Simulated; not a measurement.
The same molecule with X = O, S, Se. PBE0-D4/def2-TZVP geometries, multiplicity 1. Each molecule was computed in one conformer, which needn't be the lowest.

Scalar relativity is left out up to krypton.

| X | molecule | mean X–C bond length / Å | mean X–H bond length / Å | HOMO energy (B3LYP/def2-TZVPP) / eV | HOMO–LUMO gap (PBE/def2-TZVPP) / eV | HOMO energy (ωB97M-V/def2-TZVPP) / eV |
| --- | --- | --- | --- | --- | --- | --- |
| O | `CC(=N)O` | 1.346 | 0.967 | -7.68 | 5.98 | -10.24 |
| S | `CC(=N)S` | 1.781 | 1.342 | -7.13 | 4.99 | -9.54 |

Problem. Give the row for X = Se, `CC(=N)[SeH]`. (Best estimate.)

Solution. The calculation gave: 
| X | molecule | mean X–C bond length / Å | mean X–H bond length / Å | HOMO energy (B3LYP/def2-TZVPP) / eV | HOMO–LUMO gap (PBE/def2-TZVPP) / eV | HOMO energy (ωB97M-V/def2-TZVPP) / eV |
| --- | --- | --- | --- | --- | --- | --- |
| Se | `CC(=N)[SeH]` | 1.939 | 1.467 | -6.81 | 4.65 | -9.19 |

From O to Se the mean X–C bond length rises at each step, by 0.593 Å in all; the mean X–H bond length rises at each step, by 0.500 Å in all; the HOMO energy (B3LYP/def2-TZVPP) rises at each step, by 0.87 eV in all; the HOMO–LUMO gap (PBE/def2-TZVPP) falls at each step, by 1.33 eV in all; the HOMO energy (ωB97M-V/def2-TZVPP) rises at each step, by 1.05 eV in all. Bonds lengthen as the atom grows down the group.

B3LYP here is the variant with VWN-RPA as its local correlation; programs differ in this.

Spin–orbit coupling is left out; it splits and shifts lone-pair levels of the heavy atoms by tenths of an eV.

Positive LUMOs are unbound, so they and the gaps depend on the basis.

Wall-clock times of runs on species here (9 atoms): PBE0-D4/def2-TZVPP single point (3 runs), 1.2 to 2.6 s each; B97M-V/def2-TZVPP single point (3 runs), 3.5 to 9 s each; wB97M-V/def2-TZVPP single point (3 runs), 4.2 to 9.5 s each; PBE0-D4/def2-TZVP relaxation (3 runs), 8 to 25 s each; PBE0-D4/def2-TZVP vibrational analysis (3 runs), 47 to 94 s each. They ran on 2 to 4 threads of various AMD EPYC and Arm Neoverse processors. The hosts were shared, so the times are rough. The program was a development build.
